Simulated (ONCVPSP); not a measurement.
rubidium: ONCV pseudisation with PBE, fully relativistic reference atom.

```json
{
 "Element": "Rb",
 "Generator": "ONCVPSP 4.0.1",
 "Type": "optimised norm-conserving Vanderbilt (ONCV)",
 "Functional": "PBE",
 "Relativity": "fully relativistic",
 "Frozen core": "[Ar] 3d10",
 "Valence charge": "9",
 "Reference configuration": "4s2 4p6 5s1",
 "Partial waves": "4s+5s: rc 0.55 bohr, ncon 4, nbas 7, qcut 19.9 1/bohr, 2 projectors; 4p: rc 2.20 bohr, ncon 3, nbas 6, qcut 6.3 1/bohr, 2 projectors, debl 0.6 Ha; d scattering state at 0.04 Ha: rc 2.25 bohr, ncon 4, nbas 8, qcut 3.9 1/bohr, 2 projectors, debl 1.3 Ha",
 "Local potential": "polynomial inside 0.55 bohr (lpopt 2, dvloc0 0 Ha)",
 "Core correction": "polynomial model core, fcfact 0.7"
}
```

Open shells are filled in proportion to 2j + 1.

All-electron outer shells of the reference configuration (PBE, scalar-relativistic, ld1.x):

| shell | level (eV) | outermost node (bohr) | outermost maximum (bohr) |
| --- | --- | --- | --- |
| 3d | -103.96 | – | 0.39 |
| 4s | -31.89 | 0.62 | 1.25 |
| 4p | -15.96 | 0.64 | 1.42 |
| 5s | -2.23 | 1.79 | 4.38 |

Q: Is a potential produced?

A: No. ONCVPSP 4.0.1 stopped with "ERROR pspot: first pseudo wave function has node, program will stop": the optimised pseudo-wave of the first projector has a node, so the radial equation cannot be inverted for a potential. The 4s radius of 0.55 bohr lies inside the outermost node of the all-electron wave at 0.62 bohr. It happened in the s channel.

Cost: the ONCVPSP run behind this lasted 0.25 s of wall time on one thread (processor not recorded).
